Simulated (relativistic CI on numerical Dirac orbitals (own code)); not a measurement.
Calculated levels, Db II

Computed by Dirac-Coulomb-Breit CI, orbitals from a KLI potential per configuration, model QED (radiative potential, 1s self-energy scaled to tabulated hydrogen-like ionisation energies), valence Slater integrals scaled by 0.85, P86 correlation energy added to each configuration (own radial code, finite nucleus).

CI space (outside the closed core [Rn] 5f14): 6d²7s², 6d³7s, 6d⁴, 6d²7s7p, 6d7s²7p, 6d³7p, 6d²7s7d, 6d7s²6f, 6d²7s7f, 6d7s²8s, 6d7s²8p, 6d³7d, 6d²7s8s, 6d7s²7d, 6d7s²9s, 6d7s²8d, 6d7s²9p, 6d7s²5g, 6d³6f, 6d³8s, 6d7s²7f, 6d²7s8p, 6d7s²10s, 6d²7p8s, 6d7s²9d, 7s²7p7d, 6d7s²10p, 7s²7p², 7s7p³, 7s7p²7d, 7s7p²7f, 6d²7p², 6d7p³, 6d6f7p², 6d7s7p², 6d7p²7d, 7s6f7p², 6d7p²7f, 6d²7d², 6d7p7d², 6d6f7d², 7s²7d², 7s7p7d², 7s7d³, 7s7d²7f, 7s²7d8s, 7s7p7d8s, 7s7d²8s, 7s7d7f8s, 6d7s6f7p, 6d6f7p7d, 7s6f²7p, 6d6f7p7f, 6d²6f², 6d6f²7p, 6d6f³, 7s²6f², 7s6f²7d, 7s6f²7f. Double excitations out of closed p, d and f shells are left out; levels of such configurations are missing from the list, as are those of other unlisted configurations, and high levels can miss mixing partners. These lack a partner that the ground configuration has and come out too high: 6d7s²8s, 6d7s²8p, 6d7s²9s, 6d7s²8d, 6d7s²9p.

The lowest level is 6d²7s² ³F2, with 76 % of that term; Hund's rules for 6d²7s² give ³F with J = 2, in agreement.

| No. | Configuration | Term | J | E (eV) | % | Next component (%) | Landé g | jj configuration (%) |
| --- | --- | --- | --- | --- | --- | --- | --- | --- |
| 1 | 6d²7s² | ³F | 2 | 0.0000 | 76 | 13 ¹D | 0.736 | 6d3/2^2 (88) |
| 2 | 6d²7s² | ³P | 0 | 0.6400 | 68 | 19 6d³7s ³P |  | 6d3/2^2 (63) |
| 3 | 6d²7s² | ³F | 3 | 0.7628 | 91 | 4 6d³7s ³F | 1.084 | 6d3/2 6d5/2 (91) |
| 4 | 6d²7s² | ³P | 2 | 0.9601 | 40 | 19 ¹D | 1.266 | 6d3/2 6d5/2 (69) |
| 5 | 6d²7s² | ³P | 1 | 0.9861 | 66 | 23 6d³7s ³P | 1.469 | 6d3/2 6d5/2 (66) |
| 6 | 6d³7s | ⁵F | 1 | 1.3110 | 87 | 9 ³D | 0.093 | 6d3/2^3 7s (55) |
| 7 | 6d²7s² | ³F | 4 | 1.3135 | 72 | 18 ¹G | 1.200 | 6d3/2 6d5/2 (57) |
| 8 | 6d³7s | ⁵F | 2 | 1.5210 | 89 | 6 ³D | 1.013 | 6d3/2^2 6d5/2 7s (59) |
| 9 | 6d³7s | ⁵F | 3 | 1.8233 | 94 | 3 ³D | 1.246 | 6d3/2^2 6d5/2 7s (75) |
| 10 | 6d²7s² | ¹D | 2 | 1.9266 | 45 | 20 ³P | 1.178 | 6d5/2^2 (67) |
| 11 | 6d²7s² | ¹G | 4 | 2.0729 | 43 | 29 6d³7s ⁵F | 1.135 | 6d3/2^2 6d5/2 7s (32) |
| 12 | 6d³7s | ⁵F | 4 | 2.1935 | 63 | 20 6d²7s² ¹G | 1.244 | 6d3/2 6d5/2^2 7s (50) |
| 13 | 6d7s²7p | ³F° | 2 | 2.2748 | 39 | 20 6d²7s7p ³F° | 0.721 | 6d3/2 7p1/2 (55) |
| 14 | 6d³7s | ⁵F | 5 | 2.4432 | 80 | 17 ³G | 1.358 | 6d3/2 6d5/2^2 7s (47) |
| 15 | 6d³7s | ⁵P | 1 | 2.7009 | 89 | 5 6d²7s² ³P | 2.386 | 6d3/2^2 6d5/2 7s (62) |
| 16 | 6d³7s | ⁵P | 2 | 2.7655 | 70 | 13 6d²7s² ³P | 1.677 | 6d3/2^2 6d5/2 7s (36) |
| 17 | 6d³7s | ⁵P | 3 | 3.0706 | 80 | 7 ³G | 1.554 | 6d3/2 6d5/2^2 7s (50) |
| 18 | 6d³7s | ³G | 3 | 3.1704 | 70 | 11 ³F | 0.899 | 6d3/2^2 6d5/2 7s (67) |
| 19 | 6d³7s | ³G | 4 | 3.2425 | 53 | 33 ³H | 0.989 | 6d3/2^2 6d5/2 7s (68) |
| 20 | 6d³7s | ³F | 2 | 3.2650 | 57 | 11 ⁵P | 0.903 | 6d3/2^2 6d5/2 7s (47) |
| 21 | 6d7s²7p | ³D° | 1 | 3.3166 | 46 | 20 6d²7s7p ³D° | 0.596 | 6d3/2 7p1/2 (57) |
| 22 | 6d³7s | ³P | 0 | 3.3173 | 50 | 21 6d²7s² ¹S |  | 6d3/2^2 6d5/2 7s (49) |
| 23 | 6d³7s | ³D | 1 | 3.3390 | 48 | 16 ³P | 0.846 | 6d3/2^2 6d5/2 7s (35) |
| 24 | 6d²7s7p | ⁵G° | 2 | 3.3852 | 52 | 16 6d7s²7p ¹D° | 0.683 | 6d3/2^2 7s 7p1/2 (53) |
| 25 | 6d²7s7p | ⁵G° | 3 | 3.4232 | 35 | 25 ³F° | 1.044 | 6d3/2^2 7s 7p1/2 (47) |
| 26 | 6d³7s | ³H | 5 | 3.4861 | 46 | 32 ³G | 1.140 | 6d3/2^2 6d5/2 7s (52) |
| 27 | 6d7s²7p | ³D° | 2 | 3.7579 | 23 | 19 ³P° | 1.129 | 6d5/2 7p1/2 (51) |
| 28 | 6d³7s | ³H | 4 | 3.7930 | 49 | 25 ³G | 0.928 | 6d3/2 6d5/2^2 7s (42) |
| 29 | 6d³7s | ³D | 2 | 3.8330 | 54 | 20 ³F | 1.117 | 6d3/2 6d5/2^2 7s (64) |
| 30 | 6d³7s | ³F | 3 | 3.8593 | 41 | 33 ³D | 1.153 | 6d3/2 6d5/2^2 7s (66) |

Energies count from the lowest computed level; ° marks odd parity. Filled j subshells are mostly left out of the jj labels.

The mean weight of the leading LS term, summed over parents, in these 30 levels is 60 %, and that of the leading jj configuration (from the same eigenvectors) 57 %.

For a near-neutral ion this model can misplace configurations by up to about 10,000 cm⁻¹ (more where the count of f electrons changes) and terms by 10 to 25 % of their spread. Rates follow the energies as ν³ (E1, M1) or ν⁵ (E2), so they and the lifetimes can be off by large factors. The fine structure of a lone outer electron comes out too small, for d and f at times inverted, and misplaced configurations move strength between like terms.

LS names give the leading component of a level, which can be under half, so a name can repeat, a term be missing and a line seem to break the LS rules.

Timing: the run behind this took 19 s (wall time) on one thread of Intel Xeon 6975P-C (Granite Rapids). The host was shared with other jobs, which can slow a run.
